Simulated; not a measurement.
Someone proposes this structure and relaxes it. C2H6Ge2, drawn as [H][Ge@SP1]1=[GeH][CH]1C.

```xyz
10

C     -1.1819    -0.6431    -0.1674
Ge     0.6318     1.6145     0.1058
Ge     1.7445    -0.2947    -0.0578
C      0.0470    -0.1865     0.5986
H     -0.9728    -0.5955    -1.2592
H     -1.9929     0.0686     0.1056
H     -1.4694    -1.6821     0.1366
H      0.2601     3.0188    -0.6894
H      3.0847    -1.0403    -0.4805
H     -0.1512    -0.2596     1.7077
```
Charge 0, spin multiplicity 1.

Describe the outcome of relaxing it with B3LYP (VWN5)-D3(BJ)/def2-TZVP, restricted.

After 47 energy evaluations the energy has fallen by 207.5 kJ/mol and it rearranges. Against the intended bonding: No longer counted as bonds: Ge3–C4 (1.82 → 3.73 Å). The end point (Cs): minimum.

Final geometry:
Bonds (Å): C1–C4 1.487, C1–H5 1.090, C1–H6 1.097, C1–H7 1.097, Ge2–Ge3 2.437, Ge2–C4 1.829, Ge2–H8 1.549, Ge3–H9 1.601, C4–H10 1.087; angles (°): C4–C1–H5 112.7, C4–C1–H6 110.8, C4–C1–H7 110.8, H5–C1–H6 108.2, H5–C1–H7 108.2, H6–C1–H7 105.8, Ge3–Ge2–C4 121.1, Ge3–Ge2–H8 127.2, C4–Ge2–H8 111.7, Ge2–Ge3–H9 86.4, C1–C4–Ge2 128.3, C1–C4–H10 116.0, Ge2–C4–H10 115.7.

Another start of this set ends 54.9 kJ/mol lower at this level (bonds 1 C–C, 2 C–Ge, 3 C–H, 1 Ge–Ge, 3 Ge–H; C1). On the way the run lingered on a plateau 20.16 kJ/mol above its end. Bonds are judged by distance (1.2 times the sum of covalent radii, 1.32 for bridging hydrogen, 1.5 where pieces are held stiffly; atoms across a flat four-ring of two O, N, S or halogen bridges, and doubly bridged s-block atoms, are not joined).
